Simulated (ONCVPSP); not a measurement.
Scattering properties, ONCV potential for silicon (Si)

```
Element                 : Si
Generator               : ONCVPSP 4.0.1
Type                    : optimised norm-conserving Vanderbilt (ONCV)
Functional              : LDA (Perdew-Wang 92)
Relativity              : scalar-relativistic
Frozen core             : [Ne]
Valence charge          : 4
Reference configuration : 3s2 (charge +2)
Partial waves           : 3s: rc 1.70 bohr, ncon 5, nbas 8, qcut 3.7 1/bohr, 3 projectors, debl 3.7 Ha; p scattering state at 0.19 Ha: rc 1.65 bohr, ncon 4, nbas 7, qcut 4.2 1/bohr, 2 projectors, debl 2 Ha
Local potential         : polynomial inside 1.25 bohr (lpopt 5, dvloc0 0 Ha)
Core correction         : Teter function, fcfact 5.25, rcfact 1.65
```

In the p channel the program set the typed energies aside and used 0.050, 2.050 Ha.

The phase is arctan(r·R′/R) of the radial function R(r), unwrapped; energies in Ha, scanned from -3 to 5 Ha. A pole is an energy at which the radial function vanishes at the test radius. The pseudo phase is shifted by a multiple of π to meet the all-electron one at the reference energy, and phase errors are pseudo minus all-electron; the curves can meet again beyond the range given. Levels narrower than the energy grid can be missing from the lists of poles.

For each channel, where are the poles, and over which energies does the pseudopotential scatter like the atom?

```
channel  radius (bohr)  reference energy (Ha)  poles, all-electron  poles, pseudo  unbroken range about the reference energy with phases within 0.05 rad  phase error 1 Ha above the reference energy (rad)
      s           1.73                  -1.05                 1.28           1.28                                                        the whole range                                             -0.000
      p           1.67                   0.05                 1.97           1.97                                                              below 4.2                                             -0.000
```

Phases in the p channel:

```
E (Ha)  all-electron  pseudo
 -2.98         1.148   1.125
 -2.76         1.107   1.087
 -2.54         1.058   1.039
 -2.32         0.997   0.978
 -2.10         0.917   0.898
 -1.88         0.810   0.792
 -1.66         0.663   0.646
 -1.44         0.458   0.441
 -1.22         0.180   0.165
 -1.00        -0.158  -0.168
 -0.78        -0.491  -0.496
 -0.56        -0.763  -0.764
 -0.34        -0.962  -0.962
 -0.12        -1.104  -1.104
  0.10        -1.208  -1.208
  0.32        -1.287  -1.287
  0.54        -1.348  -1.349
  0.76        -1.398  -1.398
  0.98        -1.439  -1.439
  1.20        -1.474  -1.474
  1.42        -1.505  -1.505
  1.64        -1.533  -1.533
  1.86        -1.558  -1.558
  2.08        -1.582  -1.582
  2.30        -1.606  -1.606
  2.52        -1.629  -1.629
  2.74        -1.652  -1.653
  2.96        -1.677  -1.678
  3.18        -1.704  -1.706
  3.40        -1.733  -1.738
  3.62        -1.767  -1.775
  3.84        -1.807  -1.822
  4.06        -1.856  -1.885
  4.28        -1.920  -1.974
  4.50        -2.007  -2.115
  4.72        -2.134  -2.366
  4.94        -2.330  -2.841
```

The ONCVPSP run behind this took 2.2 s of wall time on one thread (processor not recorded).
